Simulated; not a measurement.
Task: Coherent X-ray form factor from a spherical all-electron density. Calculated with a radial shooting solver on a logarithmic mesh with Libxc functionals: scalar-relativistic Kohn-Sham, BLYP, spin-polarised, spherical densities, finite nucleus; Fermi nuclear charge, rms radius of each element as measured or else 0.836 A^(1/3) + 0.57 fm.

| sin(theta)/lambda (1/angstrom) | f0 (electrons) |
|---|---|
| 0.05 | 64.856 |
| 0.1 | 64.427 |
| 0.15 | 63.725 |
| 0.2 | 62.766 |
| 0.25 | 61.573 |
| 0.3 | 60.174 |
| 0.4 | 56.882 |
| 0.5 | 53.147 |
| 0.6 | 49.214 |
| 0.8 | 41.515 |
| 1 | 34.764 |
| 1.25 | 28.040 |
| 1.5 | 23.057 |
| 2 | 16.997 |

The species is in the configuration that NIST lists as its ground one. Which atom or ion scatters so?

Result: The thorium ion Th25+, [Kr] 4d10 4f14 5s2 5p3. Extrapolating in s^2 from the first two rows gives f0(0) = 65.0, near the electron count 65; among species with that count, the fall with angle is slower the higher Z, and the table is that of Z = 90; from so few rows the species is fixed only to a neighbour or two.

Time and hardware: the calculation behind this took 0.28 s on one thread (processor not recorded).
